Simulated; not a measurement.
Fm LXXXII, 19 electrons, occupied as [Ar] 3d1. Calculated with a radial shooting solver on a logarithmic mesh with Libxc functionals: scalar-relativistic Kohn-Sham, r2SCAN, spin-polarised, spherical densities, finite nucleus; open shells are filled with parallel spins first (spin-orbit coupling, left out, can overturn this in heavy ions); meta-GGA in the generalised Kohn-Sham scheme; Fermi nuclear charge, rms radius 5.89 fm (estimated from 0.836 A^(1/3) + 0.57 fm).

Radial electron density D(r) = 4 pi r^2 rho(r):

```
   r/bohr * D(r) (the largest magnitude, 186, reaches the edge; | marks zero)
0.0005603 |    *
0.0007065 |      *
 0.000891 |        *
 0.001124 |           *
 0.001417 |              *
 0.001787 |                  *
 0.002254 |                       *
 0.002842 |                            *
 0.003585 |                                  *
 0.004521 |                                      *
 0.005701 |                                          *
  0.00719 |                                           *
 0.009067 |                                          *
  0.01143 |                                       *
  0.01442 |                                     *
  0.01819 |                                      *
  0.02293 |                                           *
  0.02892 |                                                   *
  0.03648 |                                                      *
    0.046 |                                               *
  0.05801 |                                 *
  0.07258 |                       *
  0.09153 |                        *
   0.1154 |                          *
   0.1456 |                    *
   0.1836 |        *
   0.2315 | *
    0.292 *
   0.3682 *
   0.4643 *
```

D(r) has 3 maxima, at r = 0.00719, 0.0350, 0.112 bohr, and minima at 0.0154, 0.0799 bohr, inside which lie 1.84, 10.54 electrons.

Cost: the run behind this took 0.13 s (wall time) on one thread (processor not recorded).
